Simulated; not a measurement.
Reactions of CH6OSSi, SMILES `C[SiH](O)S`.

Isolated molecules relaxed with PBE0-D4/def2-TZVP; ΔE leaves out vibrations. CBS: MP2 limit from def2 TZ/QZ plus the TZ coupled-cluster correction, frozen cores. This one scheme is used for every species. DFT in def2-TZVPP. B3LYP here is the variant with VWN-RPA as its local correlation; programs differ in this. Elements past krypton have def2 core potentials. For Ge, I, Se outer-core shells are correlated without core-valence functions, which leaves a few kJ/mol of doubt a bond. Scalar relativity is left out up to krypton. Each species was taken in one conformer, which may not be the lowest.

| reaction | CCSD(T)/CBS(def2) (kcal/mol) |
| --- | --- |
| `C[SiH](O)S` + H₂Se → `C[SiH](S)[SeH]` + H₂O | 8.1 |
| `C[SiH](O)S` + `[SiH3][SiH2]I` → `O[SiH](S)[SiH2][SiH3]` + `CI` | 34.2 |
| `C[SiH](O)S` + `N[Si](O)(F)Cl` → `CN[Si](O)(F)Cl` + `O[SiH2]S` | ? |
| `C[SiH](O)S` + `O[SiH](O)F` → `C[Si@H](O)O[Si@@H](O)F` + H₂S | ? |
| `C[SiH](O)S` + `C[Si](O)(O)O` → `C[SiH](O)O[Si](C)(O)O` + H₂S | -14.4 |
| `C[SiH](O)S` + HI → `C[SiH](O)I` + H₂S | -6.7 |
| `C[SiH](O)S` + NH₃ → `C[SiH](N)O` + H₂S | 1.9 |
| `C[SiH](O)S` + SiH₄ → `O[SiH]([SiH3])S` + CH₄ | 2.7 |
| `C[SiH](O)S` + `[OH][GeH2][OH]` → `C[SiH](O)[O][GeH2][OH]` + H₂S | ? |
| `C[SiH](O)S` + `CNBN` → `CN(C)BN` + `O[SiH2]S` | 18.1 |

Question: Fill in the missing values. (Best estimate.)

Answer: Computed: `C[SiH](O)S` + `N[Si](O)(F)Cl` → `CN[Si](O)(F)Cl` + `O[SiH2]S`: +22.3 kcal/mol; `C[SiH](O)S` + `O[SiH](O)F` → `C[Si@H](O)O[Si@@H](O)F` + H₂S: -15.9 kcal/mol; `C[SiH](O)S` + `[OH][GeH2][OH]` → `C[SiH](O)[O][GeH2][OH]` + H₂S: -16.1 kcal/mol.

Largest T1 diagnostic: 0.013, for `O[SiH](S)[SiH2][SiH3]`.

Wall times of runs on species here (2 to 18 atoms): PBE0-D4/def2-TZVPP single point (26 runs), 0.2 to 10 s each on 2 to 4 threads, plus one NVIDIA H100 GPU for 3 of the runs; PBE0-D4/def2-TZVP vibrational analysis (20 runs), 0.8 s to 3 min each on 2 to 4 threads. They ran on various AMD EPYC and Arm Neoverse processors (where recorded). Some hosts and some GPUs were shared, so the times are rough. The program was a development build.
